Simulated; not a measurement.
The numbers below are computed, except where a source is named.
Ionisation ladder of radium, from Ra to Ra21+. Each ion is in the ground configuration listed by NIST, and IE = E(next ion) - E(this ion). Code: a radial shooting solver on a logarithmic mesh with Libxc functionals. Model: scalar-relativistic Kohn-Sham, PBEsol, spin-polarised, spherical densities, finite nucleus; open shells are filled with parallel spins first (spin-orbit coupling, left out, can overturn this in heavy ions); Fermi nuclear charge, rms radius 5.7211 fm.

| species | configuration | E (hartree) | IE, Delta-SCF (eV) | -e(HOMO) (eV) | HOMO | <r> HOMO (bohr) | IE, NIST (eV) | kind | error (eV) |
|---|---|---|---|---|---|---|---|---|---|
| Ra | [Rn] 7s2 | -24956.6577 | 5.277 | 3.305 | 7s | 4.71 | 5.278 | exp. | -0.001 |
| Ra+ | [Rn] 7s1 | -24956.4637 | 10.259 | 8.033 | 7s up | 4.25 | 10.147 | exp. | +0.112 |
| Ra2+ | [Rn] | -24956.0867 | 33.648 | 28.705 | 6p | 2.06 | 31 | theory | +2.648 |
| Ra3+ | [Hg] 6p5 | -24954.8502 | 43.817 | 38.699 | 6p down | 1.99 | 41 | theory | +2.817 |
| Ra4+ | [Hg] 6p4 | -24953.2399 | 54.239 | 49.027 | 6p down | 1.94 | 53 | theory | +1.339 |
| Ra5+ | [Hg] 6p3 | -24951.2467 | 68.277 | 62.583 | 6p up | 1.88 | 64 | theory | +4.277 |
| Ra6+ | [Hg] 6p2 | -24948.7375 | 79.872 | 74.088 | 6p up | 1.83 | 82 | theory | -2.128 |
| Ra7+ | [Hg] 6p1 | -24945.8023 | 91.558 | 85.762 | 6p up | 1.79 | 97 | theory | -5.442 |
| Ra8+ | [Hg] | -24942.4376 | 127.90 | 121.09 | 6s | 1.53 | 124 | theory | +3.9 |
| Ra9+ | [Xe] 4f14 5d10 6s1 | -24937.7372 | 143.34 | 136.37 | 6s up | 1.50 | 140 | theory | +3.3 |
| Ra10+ | [Xe] 4f14 5d10 | -24932.4697 | 208.47 | 197.56 | 5d | 0.960 | 205 | theory | +3.6 |
| Ra11+ | [Xe] 4f14 5d9 | -24924.8087 | 230.80 | 219.68 | 5d down | 0.945 | 227 | theory | +3.8 |
| Ra12+ | [Xe] 4f14 5d8 | -24916.3268 | 253.56 | 242.25 | 5d down | 0.932 | 250 | theory | +3.6 |
| Ra13+ | [Xe] 4f14 5d7 | -24907.0088 | 276.68 | 265.21 | 5d down | 0.919 | 274 | theory | +2.7 |
| Ra14+ | [Xe] 4f14 5d6 | -24896.8411 | 300.10 | 288.50 | 5d down | 0.906 | 299 | theory | +1.1 |
| Ra15+ | [Xe] 4f14 5d5 | -24885.8127 | 330.75 | 318.59 | 5d up | 0.894 | 324 | theory | +6.7 |
| Ra16+ | [Xe] 4f14 5d4 | -24873.6580 | 355.65 | 343.33 | 5d up | 0.882 | 356 | theory | -0.3 |
| Ra17+ | [Xe] 4f14 5d3 | -24860.5880 | 380.90 | 368.43 | 5d up | 0.871 | 382 | theory | -1.1 |
| Ra18+ | [Xe] 4f14 5d2 | -24846.5902 | 406.44 | 393.84 | 5d up | 0.861 | 409 | theory | -2.6 |
| Ra19+ | [Xe] 4f14 5d1 | -24831.6538 | 432.22 | 419.53 | 5d up | 0.851 | 435 | theory | -2.8 |
| Ra20+ | [Xe] 4f14 | -24815.7702 | 564.78 | 550.81 | 5p | 0.760 | 570 | theory | -5.2 |
| Ra21+ | [Kr] 4d10 4f14 5s2 5p5 | -24795.0150 | 593.54 | 579.59 | 5p down | 0.753 | 600 | theory | -6.5 |

Reference values: NIST Atomic Spectra Database (exp. = measured, semi-emp. = semi-empirical, theory = theoretical value adopted there). Errors are taken from the NIST values before rounding. The ionisation energy per charge of the ion left behind rises most, in proportion, at Ra2+ ([Rn]), from 5.130 to 11.216 eV. Open shells are spherical and high-spin; term and fine-structure splittings are not resolved. Spin-orbit splitting is averaged out at the scalar-relativistic level.

Timing: 23 timed runs behind this needed 0.25 to 0.33 s of wall time each (median 0.29 s), on one thread (processor not recorded).
